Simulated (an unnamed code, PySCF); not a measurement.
Species: C2Si, charge 0, multiplicity 1. SMILES: [C]1[C][Si]1
Coordinates optimised at B3LYP-D3(BJ)/def2-TZVP (unnamed code):
```
C
C 1 1.2604
Si 1 1.8443 2 70.02
```
Charge 0, spin multiplicity 1.

Dipole moments at this geometry, in debye (magnitudes).

| level | program | dipole (D) |
|---|---|---|
| HF/def2-TZVPD | PySCF | 2.79 |
| BLYP/def2-TZVPD | unnamed code | 2.37 |
| BP86/def2-TZVPD | PySCF | 2.30 |
| TPSS/def2-TZVPD | PySCF | 2.27 |
| BHLYP/def2-TZVPD | unnamed code | 2.68 |
| TPSSh/def2-TZVPD | PySCF | 2.33 |
| r2SCANh/def2-TZVPD | unnamed code | 2.36 |
| PW6B95/def2-TZVPD | PySCF | 2.53 |
| MN15/def2-TZVPD | PySCF | 2.51 |
| HSE06/def2-TZVPD | unnamed code | 2.44 |
| CAM-B3LYP/def2-TZVPD | unnamed code | 2.61 |
| LC-wPBE/def2-TZVPD | unnamed code | 2.58 |
| wB97M-V/def2-TZVPD | unnamed code | 2.69 |
| CCSD(T)/aug-cc-pV(D+d)Z | unnamed code | 2.41 |
